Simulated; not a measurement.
The first iterations of a band of CH6GeN2O (11 atoms, charge 0, multiplicity 1).

These are results of RKS PBE-D4/def2-SVP, not measurements.

```json
{
 "movable images": "5",
 "climbing image": "yes",
 "spring": "5.0 eV/Å²",
 "optimiser": "lbfgs",
 "start path": "through a guess of the saddle point",
 "force threshold": "0.03 eV/Å",
 "iteration limit": "60",
 "end points": "relaxed",
 "largest step": "0.02 Å"
}
```

Initial state:

```xyz
11
Properties=species:S:1:pos:R:3
N -0.998 0.153 2.051
C -0.906 0.334 0.710
N 0.113 0.121 -0.054
Ge 0.354 0.203 -2.186
O 1.742 -1.035 -1.995
H -1.875 0.325 2.538
H -0.208 -0.190 2.598
H -1.829 0.718 0.231
H 0.964 -0.280 0.370
H 1.320 1.477 -1.927
H 1.387 -1.884 -2.315
```

Final state:

```xyz
11
Properties=species:S:1:pos:R:3
N -1.068 0.575 1.422
C -0.314 0.089 0.429
N 0.673 -0.763 0.645
Ge -0.590 0.476 -1.619
O 1.026 -0.546 -1.900
H -1.813 1.236 1.203
H -0.918 0.359 2.412
H 1.169 -0.995 -0.266
H 0.971 -1.104 1.564
H 0.159 1.886 -1.367
H 0.771 -1.271 -2.501
```

| iteration | highest image above the first end (eV) | largest band force component (eV/Å) |
| --- | --- | --- |
| 1 | 23.002 | 87.840 |
| 2 | 18.867 | 67.010 |
| 3 | 15.567 | 51.676 |
| 4 | 13.001 | 40.663 |
| 5 | 11.016 | 33.569 |
| 6 | 9.447 | 28.503 |
| 7 | 8.172 | 24.551 |
| 8 | 7.114 | 21.383 |
| 9 | 6.300 | 18.907 |
| 10 | 5.767 | 16.974 |
| 11 | 5.297 | 15.364 |
| 12 | 4.878 | 13.973 |
| 13 | 4.572 | 12.756 |
| 14 | 4.392 | 11.654 |
| 15 | 4.227 | 10.618 |
| 16 | 4.073 | 9.641 |
| 17 | 3.936 | 8.804 |
| 18 | 3.816 | 8.038 |
| 19 | 3.708 | 7.403 |
| 20 | 3.612 | 6.778 |

Task: Does the band converge within its limit, and where does its top end?

Result: The run ended unconverged. It ended after 60 iterations with the highest image 3.476 eV above the first end. The band didn't meet its force threshold, so its energies are provisional: the largest band force was still 1.84 eV/Å, and over the last iterations the top moved between 3.35 and 3.48 eV. Neighbouring images lie up to 1.8 Å apart, so the band is torn or far too coarse. The orbitals stay closed-shell, which can raise the energy where a bond breaks towards radicals; this wasn't checked here.

Run time: 11 min on 2 threads of AMD EPYC 7R43 64-Core Processor (Zen 3) (shared host), peak memory 0.18 GiB.
